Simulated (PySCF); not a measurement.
H9Si4, charge +1, singlet, at a GFN2-xTB geometry (a state made from the parent by changing its charge); DF-PBE/pcseg-1 run with PySCF.

Here is a job for PySCF.
```python
from pyscf import gto, scf, dft

mol = gto.Mole()
mol.atom = '''
    Si    2.83461385    1.25195353    0.15657898
    Si    0.53900013    1.02013921   -0.26201316
    Si   -0.49651089   -1.04956433    0.29799464
    Si   -2.78636479   -1.18456901   -0.18558529
    H     3.97886366    0.89278979   -0.69174894
    H     3.52868290    1.70097586    1.37080181
    H     0.06035323    2.22265767    0.45077226
    H     0.53083379    1.40513357   -1.68862991
    H     0.39831523   -1.99542199   -0.39136990
    H    -0.09362012   -1.18085375    1.70887554
    H    -3.46366779   -0.17295302    0.62514616
    H    -2.94569849   -0.87637514   -1.60702807
    H    -3.26439882   -2.52738476    0.12552856
'''
mol.basis = 'pcseg-1'
mol.charge = 1
mol.verbose = 4
mol.build()

mf = dft.RKS(mol)
mf.xc = 'pbe'
mf.init_guess = 'vsap'
mf = mf.density_fit(auxbasis='def2-universal-jkfit')
mf.kernel()
```

Output, abridged:

```
PySCF version 2.14.0

[INPUT] verbose = 4
[INPUT] num. atoms = 13
[INPUT] num. electrons = 64
[INPUT] charge = 1
[INPUT] spin (= nelec alpha-beta = 2S) = 0
[INPUT] symmetry False subgroup None
[INPUT] Mole.unit = angstrom
[INPUT] Symbol           X                Y                Z      unit          X                Y                Z       unit  Magmom
[INPUT]  1 Si     2.834613850000   1.251953530000   0.156578980000 AA    5.356643845399   2.365849292382   0.295891389064 Bohr   0.0
[INPUT]  2 Si     0.539000130000   1.020139210000  -0.262013160000 AA    1.018562626805   1.927783715830  -0.495133113432 Bohr   0.0
[INPUT]  3 Si    -0.496510890000  -1.049564330000   0.297994640000 AA   -0.938269599964  -1.983389133813   0.563128256188 Bohr   0.0
[INPUT]  4 Si    -2.786364790000  -1.184569010000  -0.185585290000 AA   -5.265466336231  -2.238511004547  -0.350705370848 Bohr   0.0
[INPUT]  5 H      3.978863660000   0.892789790000  -0.691748940000 AA    7.518962604385   1.687128189908  -1.307216043558 Bohr   0.0
[INPUT]  6 H      3.528682900000   1.700975860000   1.370801810000 AA    6.668244261436   3.214378519897   2.590439991958 Bohr   0.0
[INPUT]  7 H      0.060353230000   2.222657670000   0.450772260000 AA    0.114051075433   4.200214264964   0.851836115951 Bohr   0.0
[INPUT]  8 H      0.530833790000   1.405133570000  -1.688629910000 AA    1.003130480765   2.655317615732  -3.191048055649 Bohr   0.0
[INPUT]  9 H      0.398315230000  -1.995421990000  -0.391369900000 AA    0.752706695943  -3.770801064035  -0.739581924398 Bohr   0.0
[INPUT] 10 H     -0.093620120000  -1.180853750000   1.708875540000 AA   -0.176916386549  -2.231490180666   3.229306751568 Bohr   0.0
[INPUT] 11 H     -3.463667790000  -0.172953020000   0.625146160000 AA   -6.545383509578  -0.326833840216   1.181355030224 Bohr   0.0
[INPUT] 12 H     -2.945698490000  -0.876375140000  -1.607028070000 AA   -5.566563391645  -1.656108996977  -3.036842926788 Bohr   0.0
[INPUT] 13 H     -3.264398820000  -2.527384760000   0.125528560000 AA   -6.168819731153  -4.776065007800   0.237214599211 Bohr   0.0

nuclear repulsion = 301.148494395781
number of shells = 30
number of NR pGTOs = 239
number of NR cGTOs = 117
basis = pcseg-1
ecp = {}

******** <class 'pyscf.df.df_jk.DFRKS'> ********
method = DFRKS
initial guess = vsap
damping factor = 0
level_shift factor = 0
DIIS = <class 'pyscf.scf.diis.CDIIS'>
diis_start_cycle = 1
diis_space = 8
diis_damp = 0
SCF conv_tol = 1e-09
SCF conv_tol_grad = None
SCF max_cycles = 50
direct_scf = False
XC library pyscf.dft.libxc version 7.1.2
    S. Lehtola, C. Steigemann, M. J. T. Oliveira, and M. A. L. Marques,  SoftwareX 7, 1–5 (2018)
XC functionals = pbe
    J. P. Perdew, K. Burke, and M. Ernzerhof,  Phys. Rev. Lett. 77, 3865 (1996)
    J. P. Perdew, K. Burke, and M. Ernzerhof,  Phys. Rev. Lett. 78, 1396 (1997)
    J. P. Perdew, K. Burke, and M. Ernzerhof,  Phys. Rev. Lett. 77, 3865 (1996)
    J. P. Perdew, K. Burke, and M. Ernzerhof,  Phys. Rev. Lett. 78, 1396 (1997)
radial grids:
    Treutler-Ahlrichs [JCP 102, 346 (1995); DOI:10.1063/1.469408] (M4) radial grids

becke partition: Becke, JCP 88, 2547 (1988); DOI:10.1063/1.454033
pruning grids: <function nwchem_prune>
grids dens level: 3
symmetrized grids: False
atomic radii adjust function: <function treutler_atomic_radii_adjust>
small_rho_cutoff = 0
Set gradient conv threshold to 3.16228e-05
tot grids = 164992
  HOMO = -0.407037358687444  LUMO = -0.266688373522938  gap/eV = 3.81909
init E= -1162.03463659342
  HOMO = -0.260628033879572  LUMO = -0.230685990196716  gap/eV = 0.81476
cycle= 1 E= -1160.80429651644  delta_E= 1.23  |g|= 1.48  |ddm|= 4.34
  HOMO = -0.561483999827068  LUMO = -0.523506943260851  gap/eV = 1.03341
cycle= 2 E= -1148.93591600176  delta_E= 11.9  |g|= 4.01  |ddm|= 9.23
  HOMO = -0.445915338074824  LUMO = -0.332431768996551  gap/eV = 3.08805
cycle= 3 E= -1162.01776028286  delta_E= -13.1  |g|= 0.88  |ddm|= 7.86
  HOMO = -0.410899850337753  LUMO = -0.282553966828685  gap/eV = 3.49247
cycle= 4 E= -1162.29746360447  delta_E= -0.28  |g|= 0.406  |ddm|= 1.92
  HOMO = -0.443010234978342  LUMO = -0.331140490673823  gap/eV = 3.04413
cycle= 5 E= -1162.38121856033  delta_E= -0.0838  |g|= 0.117  |ddm|= 0.868
  HOMO = -0.421067382976041  LUMO = -0.356074579528805  gap/eV = 1.76854
cycle= 6 E= -1162.38904250824  delta_E= -0.00782  |g|= 0.0488  |ddm|= 0.429
  HOMO = -0.422581846963229  LUMO = -0.347968816970223  gap/eV = 2.03032
cycle= 7 E= -1162.3904546392  delta_E= -0.00141  |g|= 0.017  |ddm|= 0.148
  HOMO = -0.423590006278252  LUMO = -0.349784117033724  gap/eV = 2.00836
cycle= 8 E= -1162.39060320941  delta_E= -0.000149  |g|= 0.00234  |ddm|= 0.0379
  HOMO = -0.423566384675614  LUMO = -0.349824743431226  gap/eV = 2.00661
cycle= 9 E= -1162.39060563235  delta_E= -2.42e-06  |g|= 0.000509  |ddm|= 0.00532
  HOMO = -0.42353828541669  LUMO = -0.349770080721977  gap/eV = 2.00734
cycle= 10 E= -1162.39060573437  delta_E= -1.02e-07  |g|= 0.000183  |ddm|= 0.00133
  HOMO = -0.423526512512404  LUMO = -0.349794776382506  gap/eV = 2.00634
cycle= 11 E= -1162.39060575416  delta_E= -1.98e-08  |g|= 2.79e-05  |ddm|= 0.000484
  HOMO = -0.42352486450008  LUMO = -0.349793975549229  gap/eV = 2.00632
cycle= 12 E= -1162.3906057545  delta_E= -3.47e-10  |g|= 8.41e-06  |ddm|= 7.42e-05
  HOMO = -0.423526238679421  LUMO = -0.349793585486817  gap/eV = 2.00637
Extra cycle  E= -1162.39060575448  delta_E= 2.5e-11  |g|= 1.1e-05  |ddm|= 4.64e-05
converged SCF energy = -1162.39060575448
```
